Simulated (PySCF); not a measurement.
# Highest orbital energy against ionisation energy along the noble gases

Calculated with PySCF 2.14, no spin-orbit coupling. Each cell gives −ε(HOMO) / ΔSCF in eV; NIST values include spin-orbit coupling, (s) semi-empirical, (t) theoretical.

| species | UHF | LDA | PBE | PBE0 | r2SCAN | NIST (lowest levels) |
| --- | --- | --- | --- | --- | --- | --- |
| Ne²⁺ (aug-cc-pwCVDZ, non-relativistic) | 63.902 / 61.655 | 52.103 / 63.569 | 52.487 / 63.814 | 55.646 / 63.634 | 53.288 / 63.486 | 63.423 |
| Ar²⁺ (aug-cc-pwCVDZ, non-relativistic) | 40.278 / 39.314 | 34.039 / 40.822 | 34.077 / 40.692 | 35.915 / 40.678 | 34.471 / 40.607 | 40.735 ± 0.012 (s) |
| Kr²⁺ (aug-cc-pwCVDZ-PP with ECP10MDF, ECP) | 35.000 / 34.260 | 29.816 / 35.684 | 29.703 / 35.391 | 31.310 / 35.425 | 30.158 / 35.513 | 35.838 ± 0.02 |
| Xe²⁺ (aug-cc-pwCVDZ-PP with ECP28MDF, ECP) | 29.882 / 29.272 | 25.797 / 30.750 | 25.614 / 30.409 | 26.957 / 30.424 | 25.943 / 30.429 | 31.05 ± 0.04 (s) |
| Rn²⁺ (aug-cc-pwCVDZ-PP with ECP60MDF, ECP) | 27.999 / 27.440 | 24.309 / 28.977 | 24.078 / 28.605 | 25.331 / 28.605 | 24.343 / 28.523 | 29.4 ± 1 (s) |

Q: How far is −ε(HOMO) from ΔSCF on average for each method, and why?

A: UHF 1.02 eV; LDA -6.75 eV; PBE -6.59 eV; PBE0 -4.72 eV; r2SCAN -6.07 eV. Hartree-Fock orbital energies lack relaxation and so exceed the ΔSCF value; semilocal functionals have convex E(N) from self-interaction, so their HOMO lies far too high; exact exchange moves hybrids part of the way back.
